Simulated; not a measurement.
# What each rung costs, and what it gives

Saddle point of CCl4F3Si, doublet (SiCl₄ ([Cl][Si]([Cl])([Cl])[Cl]) + CF₃ ([F][C]([F])[F]) → CClF₃ ([F][C]([F])([F])[Cl]) + SiCl₃ ([Cl][Si]([Cl])[Cl]); bonds formed: Cl1–C6; bonds broken: Cl1–Si2), PBE0-D4/def2-TZVP structure:

Cl1  (0.057, 0.004, 0.321)
Si2  (-0.337, 0.046, -2.132)
Cl3  (-0.129, -1.841, -2.862)
Cl4  (-2.222, 0.725, -2.485)
Cl5  (1.023, 1.283, -3.002)
C6  (0.353, -0.046, 2.225)
F7  (1.294, -0.925, 2.486)
F8  (-0.766, -0.393, 2.820)
F9  (0.727, 1.148, 2.629)
(Å)

Barriers are electronic and count from the start structure reached by relaxing down the imaginary mode. Spin–orbit coupling is left out.

Basis: as named in each row; cores frozen in the correlated methods; orbitals are unrestricted. B3LYP uses VWN-RPA correlation. Extrapolation: Hartree–Fock as exp(−7.88 √X), correlation as X^−2.97.

Times are rough, for one single point on 4 threads of a shared host (AMD EPYC 7R13), with one NVIDIA H100 (or a share of it) where marked.

The estimate by CCSD(T) at an estimated basis limit (MP2 extrapolated from triple and quadruple zeta, plus CCSD(T) − MP2 in triple zeta) is 130.3 kJ/mol.

| method | basis | time (s) | barrier (kJ/mol) | method less estimate |
| --- | --- | --- | --- | --- |
| HF | STO-3G | under 1 | 134.1 | 3.8 |
| PBE-D4 | STO-3G | under 1 | 10.9 | -119.4 |
| SPW92 | def2-SVP | 1 | 47.1 | -83.3 |
| PBE-D4 | def2-SVP | 2 | 75.4 | -55.0 |
| B3LYP-D4 | 6-31G | 3 | 36.1 | -94.2 |
| PBE0-D4 | def2-SVP | 3 | 106.2 | -24.2 |
| CCSD(T) | def2-SVP | 5 (H100) | 146.2 | 15.8 |
| RPA on PBE | def2-TZVPP | 6 (H100) | 129.3 | -1.1 |
| BHLYP-D4 | def2-TZVPP | 7 (H100) | 141.6 | 11.2 |
| wB97M-V | def2-TZVPP | 7 (H100) | 125.0 | -5.3 |
| B2PLYP | def2-TZVPP | 7 (H100) | 126.3 | -4.1 |
| MP2 | def2-QZVPP | 8 (H100) | 142.9 | 12.6 |
| PBE-QIDH | def2-TZVPP | 8 (H100) | 134.6 | 4.2 |
| r2SCAN-D4 | def2-TZVPP | 10 (H100) | 102.7 | -27.6 |
| CAM-B3LYP-D4 | def2-TZVPP | 10 (H100) | 125.6 | -4.8 |
| SPW92 | def2-TZVPP | 10 (H100) | 52.2 | -78.1 |
| BLYP-D4 | def2-TZVPP | 10 (H100) | 88.9 | -41.5 |
| B3LYP-D4 | def2-TZVPP | 11 (H100) | 109.8 | -20.6 |
| r2SCAN0-D4 | def2-TZVPP | 11 (H100) | 122.2 | -8.1 |
| wB97X-V | def2-TZVPP | 11 (H100) | 131.2 | 0.8 |
| wB97M-V | def2-SVP | 12 | 121.2 | -9.1 |
| B97M-V | def2-TZVPP | 13 (H100) | 114.3 | -16.1 |
| PBE0-D4 | def2-TZVPP | 13 (H100) | 108.8 | -21.6 |
| PBE-D4 | def2-TZVPP | 37 (H100) | 80.9 | -49.5 |
| CCSD(T) | def2-TZVPP | 51 (H100) | 134.5 | 4.2 |

All methods are single points on the PBE0-D4 structures.

No T1 diagnostic of these runs exceeds 0.015. ⟨S²⟩ of the unrestricted Hartree–Fock references: 0.75 to 0.82 (a pure state has 0.75). The unrestricted reference is spin-contaminated, which hurts MP2 most.

Radical steps of this kind take place in plasma deposition and etching.

Labels in which every atom is bracketed show which atoms are joined, not bond orders.
